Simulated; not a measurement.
Ionisation ladder of germanium, from Ge XXIII to Ge XXXII. Each ion is in the ground configuration listed by NIST, and IE = E(next ion) - E(this ion), with E = 0 for the bare nucleus. Method: scalar-relativistic Kohn-Sham, LDA (Slater exchange, VWN5 correlation), spin-polarised, spherical densities, finite nucleus; open shells are filled with parallel spins first; Fermi nuclear charge, rms radius 4.0742 fm; computed with a radial shooting solver on a logarithmic mesh with Libxc functionals.

| species | configuration | IE, Delta-SCF (eV) | -e(HOMO) (eV) | HOMO | IE, NIST (eV) | kind | error (eV) |
|---|---|---|---|---|---|---|---|
| Ge XXIII | [Ne] | 2188.6 | 2128.2 | 2p | 2178.2 | exp. | +10.4 |
| Ge XXIV | [He] 2s2 2p5 | 2310.4 | 2249.9 | 2p down | 2304 | semi-emp. | +6.4 |
| Ge XXV | [He] 2s2 2p4 | 2431.4 | 2371.7 | 2p down | 2439 | semi-emp. | -7.6 |
| Ge XXVI | [He] 2s2 2p3 | 2597.9 | 2533.1 | 2p up | 2575 | semi-emp. | +22.9 |
| Ge XXVII | [He] 2s2 2p2 | 2728.6 | 2663.6 | 2p up | 2737 | semi-emp. | -8.5 |
| Ge XXVIII | [He] 2s2 2p1 | 2858.0 | 2794.1 | 2p up | 2882 | semi-emp. | -23.9 |
| Ge XXIX | [He] 2s2 | 3067.2 | 3019.0 | 2s | 3074 | semi-emp. | -6.8 |
| Ge XXX | [He] 2s1 | 3192.8 | 3144.6 | 2s up | 3194.3 | theory | -1.5 |
| Ge XXXI | [He] | 13542.3 | 13346.6 | 1s | 13557.4 | theory | -15.1 |
| Ge XXXII | 1s1 | 14089.9 | 13892.1 | 1s up | 14119.4 | theory | -29.5 |

Reference values: NIST Atomic Spectra Database (exp. = measured, semi-emp. = semi-empirical, theory = theoretical value adopted there). The ionisation energy per charge of the ion left behind rises most, in proportion, at Ge XXXI ([He]), from 106.43 to 436.85 eV. Against the entries that are not theoretical the mean signed error is 0.0 % and the largest +0.9 %. Open shells are spherical and high-spin; term and fine-structure splittings are not resolved.

Timing: 10 timed runs behind this took 0.04 to 0.09 s of wall time each (median 0.08 s), on one thread (processor not recorded).
